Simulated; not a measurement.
`C#CBF`, 6 atoms. Total charge 0; spin multiplicity 1. All runs use 2 threads of a server CPU on a shared host. Correlated methods freeze the cores. Open-shell runs search over several starts.

(1) Give the basis size and wall time and peak host memory of each of these runs. UKS ωB97M-V/def2-TZVPP energy of the cation; RHF-CCSD(T)/def2-SVP energy; RHF-CCSD(T)/def2-TZVPP energy; UHF-CCSD(T)/def2-TZVPP energy of the cation; UKS PBE-D4/def2-TZVPP energy of the cation; RKS SPW92/def2-TZVPP energy; direct RPA on PBE orbitals/def2-TZVPP energy; UHF-MP2/def2-QZVPP energy of the cation; RKS BHLYP-D4/def2-TZVPP energy; UKS ωB97X-V/def2-TZVPP energy of the cation; UKS r2SCAN-D4/def2-TZVPP energy of the cation; UKS B2PLYP (frozen core)/def2-TZVPP energy of the cation. (An estimate is asked.)

## Answers

(1) The calculation gave: Other jobs shared the machine, so times are rough.

```csv
level,job,functions,wall time,peak host memory (GiB)
RKS SPW92/def2-TZVPP,energy,152,0.6 s,0.14
RHF-CCSD(T)/def2-SVP,energy,66,1.1 s,0.18
RKS BHLYP-D4/def2-TZVPP,energy,152,1.3 s,0.26
direct RPA on PBE orbitals/def2-TZVPP,energy,152,2 s,0.24
UKS PBE-D4/def2-TZVPP,energy of the cation,152,3.7 s,0.27
UKS r2SCAN-D4/def2-TZVPP,energy of the cation,152,7 s,0.32
UKS B2PLYP (frozen core)/def2-TZVPP,energy of the cation,152,9 s,0.32
RHF-CCSD(T)/def2-TZVPP,energy,152,14 s,1.1
UKS ωB97X-V/def2-TZVPP,energy of the cation,152,15 s,0.52
UKS ωB97M-V/def2-TZVPP,energy of the cation,152,16 s,0.55
UHF-MP2/def2-QZVPP,energy of the cation,288,28 s,0.9
UHF-CCSD(T)/def2-TZVPP,energy of the cation,152,59 s,2.6
```
